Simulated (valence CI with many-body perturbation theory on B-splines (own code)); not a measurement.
# Es⁸⁴⁺: E2, M1 decay

Method: configuration interaction combined with many-body perturbation theory (CI+MBPT): five valence electrons over a frozen Dirac-Fock core [Ne], a basis of 9 s, 9 p, 8 d, 6 f, 3 g, 1 h functions for each j, with the one-electron correlation potential Σ1 (screened to all orders), the two-electron term Σ2, the three-electron term Σ3, Breit, model QED; selected single and double excitations, second order for the rest (own B-spline code, finite nucleus).

The last digits are not significant, and no measured levels were compared; by estimate large intervals hold to a few tenths of a per cent, small ones and those within an open d or f shell to about a per cent. Among the levels kept, up to 620 cm⁻¹ of a level comes from second order outside the variational space, and about a tenth of that is noise between levels of different J, which matters for small intervals.

Lines 1 to 20 of 20 in falling wavelength, among levels below 20988 × 10³ cm⁻¹, chosen from the decays that carry over 1 % of a level's rate. Wavelengths and rates use the calculated energies. Electric multipoles are in the length gauge, E1 and E2 with the static RPA response of the core. Weak lines are less certain than strong ones. Lines between different terms over intervals too small for the method are left out, as are lines whose strength nearly cancels. The highest levels of a list are the least certain.

Levels are named by their leading jj configuration (3d3/2^4 stands for four electrons in 3d with j = 3/2), which in mixed levels can hold well under half, so a name can repeat and another be missing. Letters in brackets count levels of one name in rising energy.

```tsv
λ vac (Å)	Upper	Lower	Type	A (s⁻¹)	Branch %
39.76	(3s^2 3p1/2 3p3/2 3d5/2) J=9/2	(3s^2 3p1/2 3p3/2 3d3/2) J=7/2	M1	1.71e+08	12.2
8.450	(3s^2 3p1/2 3p3/2 3d5/2) J=7/2 [a]	(3s^2 3p1/2^2 3d5/2) J=5/2	M1	1.69e+10	77.7
8.352	(3s^2 3p1/2 3p3/2 3d5/2) J=9/2	(3s^2 3p1/2^2 3d5/2) J=5/2	E2	1.23e+09	87.7
8.335	(3s^2 3p1/2 3p3/2 3d3/2) J=5/2 [a]	(3s^2 3p1/2^2 3d3/2) J=3/2	M1	9.46e+09	29.5
8.335	(3s^2 3p1/2 3p3/2 3d3/2) J=5/2 [a]	(3s^2 3p1/2^2 3d3/2) J=3/2	E2	6.05e+08	1.9
8.306	(3s^2 3p1/2 3p3/2 3d5/2) J=5/2 [a]	(3s^2 3p1/2^2 3d5/2) J=5/2	M1	1.09e+10	1.1
8.301	(3s^2 3p1/2 3p3/2^2) J=3/2	(3s^2 3p1/2^2 3p3/2) J=3/2	M1	2.88e+10	97.6
8.301	(3s^2 3p1/2 3p3/2^2) J=3/2	(3s^2 3p1/2^2 3p3/2) J=3/2	E2	6.65e+08	2.3
8.295	(3s^2 3p1/2 3p3/2 3d3/2) J=1/2 [a]	(3s^2 3p1/2^2 3d3/2) J=3/2	M1	1.60e+10	2.8
8.245	(3s^2 3p1/2 3p3/2 3d3/2) J=7/2	(3s^2 3p1/2^2 3d3/2) J=3/2	E2	1.40e+09	20.2
8.217	(3s^2 3p1/2 3p3/2^2) J=5/2	(3s^2 3p1/2^2 3p3/2) J=3/2	M1	4.82e+09	25.0
8.217	(3s^2 3p1/2 3p3/2^2) J=5/2	(3s^2 3p1/2^2 3p3/2) J=3/2	E2	2.38e+09	12.3
8.093	(3s^2 3p1/2 3p3/2^2) J=1/2	(3s^2 3p1/2^2 3p3/2) J=3/2	M1	1.51e+10	84.4
8.093	(3s^2 3p1/2 3p3/2^2) J=1/2	(3s^2 3p1/2^2 3p3/2) J=3/2	E2	1.82e+09	10.2
5.874	(3s 3p1/2^2 3p3/2 3d3/2) J=5/2 [a]	(3s^2 3p1/2^2 3p3/2) J=3/2	E2	3.23e+09	1.6
5.843	(3s 3p1/2^2 3d3/2^2) J=3/2	(3s^2 3p1/2^2 3d3/2) J=3/2	E2	2.84e+09	1.7
5.828	(3s 3p1/2^2 3p3/2 3d3/2) J=7/2	(3s^2 3p1/2^2 3p3/2) J=3/2	E2	5.26e+09	2.8
5.802	(3s 3p1/2^2 3d3/2^2) J=5/2	(3s^2 3p1/2^2 3d3/2) J=3/2	E2	1.09e+10	5.3
5.716	(3s 3p1/2^2 3d3/2^2) J=1/2	(3s^2 3p1/2^2 3d3/2) J=3/2	E2	8.18e+09	4.2
4.971	(3s 3p1/2^2 3p3/2 3d5/2) J=1/2	(3s^2 3p1/2^2 3p3/2) J=3/2	E2	2.06e+10	1.2
```

Timing: the calculation behind this needed 2.6 min of wall time on one thread of Arm Neoverse V2. The host was shared, so the time is rough.
